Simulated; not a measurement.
Level of theory: B3LYP-D3(BJ)/def2-TZVP. In this run the bonds changed from the drawn structure C1=[SiH]C1. No frequencies were computed at this level; a stability line speaks of the orbitals, not of the geometry.

Input:
```yaml
crystal:
  periodic: [false, false, false]
  atoms:
    - { symbol: C, position_ang: [-0.238611, 0.785795, -0.291943] }
    - { symbol: Si, position_ang: [1.208387, 0.000322, -0.754601] }
    - { symbol: C, position_ang: [-0.861051, -0.399102, 0.137559] }
    - { symbol: H, position_ang: [-0.442863, 1.790215, 0.044313] }
    - { symbol: H, position_ang: [2.091798, -0.246061, 0.409697] }
    - { symbol: H, position_ang: [-0.535315, -0.842774, 1.071129] }
    - { symbol: H, position_ang: [-1.222345, -1.088394, -0.616153] }
basis:
  gaussian: { orbitals: def2-tzvp }
hamiltonian:
  xc: b3lyp
  dispersion: d3bj
relax:
  max_steps: 150
```

Output:

```
Functional definition: B3LYP
797 factors; their error is unknown
mean field evaluation 1: about -9987.8603 eV, gradient 9.1e1 eV
mean field evaluation 2: about -9807.4574 eV, gradient 2.1e2 eV
mean field evaluation 4: about -10009.7227 eV, gradient 2.9e1 eV
mean field evaluation 8: about -10013.0278 eV, gradient 5.6e-1 eV
mean field evaluation 16: about -10013.0446 eV, gradient 4.0e-3 eV
mean field -10013.04464585 eV, -367.9726036497 hartree, gradient 1.9e-5 eV, S^2 0.000000; 2 other end points of the search recorded, 0 dependent functions left out
reference -10013.04487762 eV, -367.9726121669 hartree; 15, 15 occupied and 108, 108 virtual orbitals, 797 factors
relax step   1: F+E_penalty+E_count = -10013.28768348 eV  Δ(F+E_penalty+E_count) = +0.000e0 eV  max|allowed force component| = 3.101e0 eV/Å  Δτ_max = 0.0000 Å  (54 SCF iters, accepted)
these checks for a lower state are left out or cut short: starts, cluster_reference, orbital_swaps, neighbouring_geometries, increment
797 factors; their error is unknown
mean field evaluation 32: about -10014.0952 eV, gradient 4.5e-2 eV
mean field -10014.10814569 eV, -368.0116865477 hartree, gradient 1.6e-5 eV, S^2 0.000000; 0 other end points of the search recorded, 0 dependent functions left out
reference -10014.10837694 eV, -368.0116950460 hartree; 15, 15 occupied and 108, 108 virtual orbitals, 797 factors
relax step   2: F+E_penalty+E_count = -10014.34767750 eV  Δ(F+E_penalty+E_count) = -1.060e0 eV  max|allowed force component| = 1.755e0 eV/Å  Δτ_max = 0.1959 Å  (38 SCF iters, accepted)
these checks for a lower state are left out or cut short: starts, cluster_reference, orbital_swaps, neighbouring_geometries, increment
797 factors; their error is unknown
mean field -10014.73188249 eV, -368.0346084523 hartree, gradient 2.1e-5 eV, S^2 0.000000; 0 other end points of the search recorded, 0 dependent functions left out
reference -10014.73211343 eV, -368.0346169394 hartree; 15, 15 occupied and 108, 108 virtual orbitals, 797 factors
relax step   3: F+E_penalty+E_count = -10014.96957662 eV  Δ(F+E_penalty+E_count) = -6.219e-1 eV  max|allowed force component| = 2.075e0 eV/Å  Δτ_max = 0.1923 Å  (37 SCF iters, accepted)
these checks for a lower state are left out or cut short: starts, cluster_reference, orbital_swaps, neighbouring_geometries, increment
797 factors; their error is unknown
mean field -10015.14000515 eV, -368.0496066835 hartree, gradient 2.3e-5 eV, S^2 0.000000; 0 other end points of the search recorded, 0 dependent functions left out
reference -10015.14023531 eV, -368.0496151418 hartree; 15, 15 occupied and 108, 108 virtual orbitals, 797 factors
relax step   4: F+E_penalty+E_count = -10015.37725561 eV  Δ(F+E_penalty+E_count) = -4.077e-1 eV  max|allowed force component| = 1.786e0 eV/Å  Δτ_max = 0.1949 Å  (31 SCF iters, accepted)
these checks for a lower state are left out or cut short: starts, cluster_reference, orbital_swaps, neighbouring_geometries, increment
797 factors; their error is unknown
mean field -10015.50336151 eV, -368.0629597837 hartree, gradient 1.3e-5 eV, S^2 0.000000; 0 other end points of the search recorded, 0 dependent functions left out
reference -10015.50359044 eV, -368.0629681965 hartree; 15, 15 occupied and 108, 108 virtual orbitals, 797 factors
relax step   5: F+E_penalty+E_count = -10015.74117626 eV  Δ(F+E_penalty+E_count) = -3.639e-1 eV  max|allowed force component| = 8.094e-1 eV/Å  Δτ_max = 0.1917 Å  (37 SCF iters, accepted)
these checks for a lower state are left out or cut short: starts, cluster_reference, orbital_swaps, neighbouring_geometries, increment
797 factors; their error is unknown
mean field evaluation 64: about -10015.7200 eV, gradient 3.5e-1 eV
mean field -10015.72018847 eV, -368.0709280273 hartree, gradient 8.0e-6 eV, S^2 0.000000; 0 other end points of the search recorded, 0 dependent functions left out
reference -10015.72041959 eV, -368.0709365207 hartree; 15, 15 occupied and 108, 108 virtual orbitals, 797 factors
relax step   6: F+E_penalty+E_count = -10015.96435167 eV  Δ(F+E_penalty+E_count) = -2.232e-1 eV  max|allowed force component| = 7.861e-1 eV/Å  Δτ_max = 0.1951 Å  (36 SCF iters, accepted)
these checks for a lower state are left out or cut short: starts, cluster_reference, orbital_swaps, neighbouring_geometries, increment
797 factors; their error is unknown
mean field -10015.84437357 eV, -368.0754917456 hartree, gradient 5.9e-6 eV, S^2 0.000000; 0 other end points of the search recorded, 0 dependent functions left out
reference -10015.84460754 eV, -368.0755003438 hartree; 15, 15 occupied and 108, 108 virtual orbitals, 797 factors
relax step   7: F+E_penalty+E_count = -10016.08948646 eV  Δ(F+E_penalty+E_count) = -1.251e-1 eV  max|allowed force component| = 6.003e-1 eV/Å  Δτ_max = 0.1938 Å  (37 SCF iters, accepted)
these checks for a lower state are left out or cut short: starts, cluster_reference, orbital_swaps, neighbouring_geometries, increment
797 factors; their error is unknown
mean field -10015.91968966 eV, -368.0782595607 hartree, gradient 9.7e-6 eV, S^2 0.000000; 0 other end points of the search recorded, 0 dependent functions left out
reference -10015.91992516 eV, -368.0782682152 hartree; 15, 15 occupied and 108, 108 virtual orbitals, 797 factors
relax step   8: F+E_penalty+E_count = -10016.16308180 eV  Δ(F+E_penalty+E_count) = -7.360e-2 eV  max|allowed force component| = 6.732e-1 eV/Å  Δτ_max = 0.1954 Å  (36 SCF iters, accepted)
these checks for a lower state are left out or cut short: starts, cluster_reference, orbital_swaps, neighbouring_geometries, increment
797 factors; their error is unknown
mean field -10015.96271744 eV, -368.0798408025 hartree, gradient 8.5e-6 eV, S^2 0.000000; 0 other end points of the search recorded, 0 dependent functions left out
reference -10015.96295407 eV, -368.0798494985 hartree; 15, 15 occupied and 108, 108 virtual orbitals, 797 factors
relax step   9: F+E_penalty+E_count = -10016.20329517 eV  Δ(F+E_penalty+E_count) = -4.021e-2 eV  max|allowed force component| = 6.689e-1 eV/Å  Δτ_max = 0.1301 Å  (31 SCF iters, accepted)
these checks for a lower state are left out or cut short: starts, cluster_reference, orbital_swaps, neighbouring_geometries, increment
797 factors; their error is unknown
mean field evaluation 96: about -10016.0097 eV, gradient 1.5e-4 eV
mean field -10016.00974763 eV, -368.0815691301 hartree, gradient 9.7e-6 eV, S^2 0.000000; 0 other end points of the search recorded, 0 dependent functions left out
reference -10016.00998197 eV, -368.0815777418 hartree; 15, 15 occupied and 108, 108 virtual orbitals, 797 factors
relax step  10: F+E_penalty+E_count = -10016.24988953 eV  Δ(F+E_penalty+E_count) = -4.659e-2 eV  max|allowed force component| = 1.716e-1 eV/Å  Δτ_max = 0.1985 Å  (36 SCF iters, accepted)
these checks for a lower state are left out or cut short: starts, cluster_reference, orbital_swaps, neighbouring_geometries, increment
797 factors; their error is unknown
mean field -10016.01842324 eV, -368.0818879531 hartree, gradient 9.9e-6 eV, S^2 0.000000; 0 other end points of the search recorded, 0 dependent functions left out
reference -10016.01865896 eV, -368.0818966154 hartree; 15, 15 occupied and 108, 108 virtual orbitals, 797 factors
relax step  11: F+E_penalty+E_count = -10016.25678314 eV  Δ(F+E_penalty+E_count) = -6.894e-3 eV  max|allowed force component| = 1.971e-1 eV/Å  Δτ_max = 0.1764 Å  (37 SCF iters, accepted)
these checks for a lower state are left out or cut short: starts, cluster_reference, orbital_swaps, neighbouring_geometries, increment
797 factors; their error is unknown
mean field -10016.02256596 eV, -368.0820401950 hartree, gradient 1.3e-5 eV, S^2 0.000000; 0 other end points of the search recorded, 0 dependent functions left out
reference -10016.02280202 eV, -368.0820488701 hartree; 15, 15 occupied and 108, 108 virtual orbitals, 797 factors
relax step  12: F+E_penalty+E_count = -10016.26220910 eV  Δ(F+E_penalty+E_count) = -5.426e-3 eV  max|allowed force component| = 9.747e-2 eV/Å  Δτ_max = 0.0692 Å  (31 SCF iters, accepted)
these checks for a lower state are left out or cut short: starts, cluster_reference, orbital_swaps, neighbouring_geometries, increment
797 factors; their error is unknown
mean field -10016.02518378 eV, -368.0821363983 hartree, gradient 9.7e-6 eV, S^2 0.000000; 0 other end points of the search recorded, 0 dependent functions left out
reference -10016.02542037 eV, -368.0821450926 hartree; 15, 15 occupied and 108, 108 virtual orbitals, 797 factors
relax step  13: F+E_penalty+E_count = -10016.26432857 eV  Δ(F+E_penalty+E_count) = -2.119e-3 eV  max|allowed force component| = 1.036e-1 eV/Å  Δτ_max = 0.0334 Å  (32 SCF iters, accepted)
these checks for a lower state are left out or cut short: starts, cluster_reference, orbital_swaps, neighbouring_geometries, increment
797 factors; their error is unknown
mean field evaluation 128: about -10016.0256 eV, gradient 9.7e-6 eV
mean field -10016.02555213 eV, -368.0821499349 hartree, gradient 9.7e-6 eV, S^2 0.000000; 0 other end points of the search recorded, 0 dependent functions left out
reference -10016.02578877 eV, -368.0821586311 hartree; 15, 15 occupied and 108, 108 virtual orbitals, 797 factors
relax step  14: F+E_penalty+E_count = -10016.26471699 eV  Δ(F+E_penalty+E_count) = -3.884e-4 eV  max|allowed force component| = 5.140e-2 eV/Å  Δτ_max = 0.0187 Å  (33 SCF iters, accepted)
these checks for a lower state are left out or cut short: starts, cluster_reference, orbital_swaps, neighbouring_geometries, increment
797 factors; their error is unknown
mean field -10016.02580026 eV, -368.0821590535 hartree, gradient 9.5e-6 eV, S^2 0.000000; 0 other end points of the search recorded, 0 dependent functions left out
reference -10016.02603709 eV, -368.0821677566 hartree; 15, 15 occupied and 108, 108 virtual orbitals, 797 factors
relax step  15: F+E_penalty+E_count = -10016.26496995 eV  Δ(F+E_penalty+E_count) = -2.530e-4 eV  max|allowed force component| = 5.295e-3 eV/Å  Δτ_max = 0.0082 Å  (33 SCF iters, accepted)
797 factors; their error is unknown
mean field -10016.02580026 eV, -368.0821590535 hartree, gradient 9.6e-6 eV, S^2 0.000000; 1 other end points of the search recorded, 0 dependent functions left out
reference -10016.02603709 eV, -368.0821677566 hartree; 15, 15 occupied and 108, 108 virtual orbitals, 797 factors
Total energy: -10016.26520677 eV, -368.0909570803 hartree
Atom 0 at     0.057494     0.291649     0.151975 Å, force     0.000674    -0.003770    -0.004314 eV/Å
Atom 1 at     1.539066    -0.305450    -0.838798 Å, force    -0.001972     0.001633     0.000019 eV/Å
Atom 2 at    -1.050974    -0.463508     0.147340 Å, force     0.003651    -0.000544    -0.002383 eV/Å
Atom 3 at     0.042064     1.209707     0.734055 Å, force     0.000883     0.002309     0.005295 eV/Å
Atom 4 at     2.457246     0.858300    -0.472692 Å, force    -0.000089    -0.000261    -0.000543 eV/Å
Atom 5 at    -1.950730    -0.199992     0.696046 Å, force    -0.003448     0.001472    -0.001623 eV/Å
Atom 6 at    -1.094166    -1.390704    -0.417925 Å, force     0.000301    -0.000839     0.003548 eV/Å
Dipole moment:    -0.282133     0.056966     0.153805 e Å
```

Cost: roughly 40 core-seconds.
